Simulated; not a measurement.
Ge₂C₂. The state is a triplet with charge 0. Geometry r2SCAN-D4/def2-SVP, that of the charge +1 doublet; atoms count from 1.

```xyz
4

Ge   -0.406   -0.343    2.460
Ge    0.404    0.333   -2.461
C     0.101    0.089   -0.616
C    -0.099   -0.079    0.618
```

The structure comes from a short search, and lower isomers may exist.

(1) Estimate the Mulliken populations from the PBE0/def2-TZVP orbitals of the program.

(2) Where does the spin sit?

(3) And the Mayer bond orders between bonded heavy atoms (over 0.3)?

## Answers

(1) 
| atom | charge (e) | spin (α − β) |
| --- | --- | --- |
| Ge1 | 0.14 | 0.92 |
| Ge2 | 0.14 | 0.92 |
| C3 | -0.14 | 0.08 |
| C4 | -0.14 | 0.08 |
Mulliken values and Mayer orders depend strongly on the basis.

(2) Summed by element: Ge 1.84, C 0.16, of 2 unpaired in all. Largest on single atoms: Ge1 0.92, Ge2 0.92, C4 0.08.

(3) Ge1–C4 1.22 (1.89 Å); Ge2–C3 1.22 (1.89 Å); C3–C4 2.97 (1.26 Å). Values over 0.3 also appear between atoms too far apart for a bond (Ge1–Ge2 0.46 at 5.03 Å); they arise where an orbital or an unpaired electron spreads over both atoms.
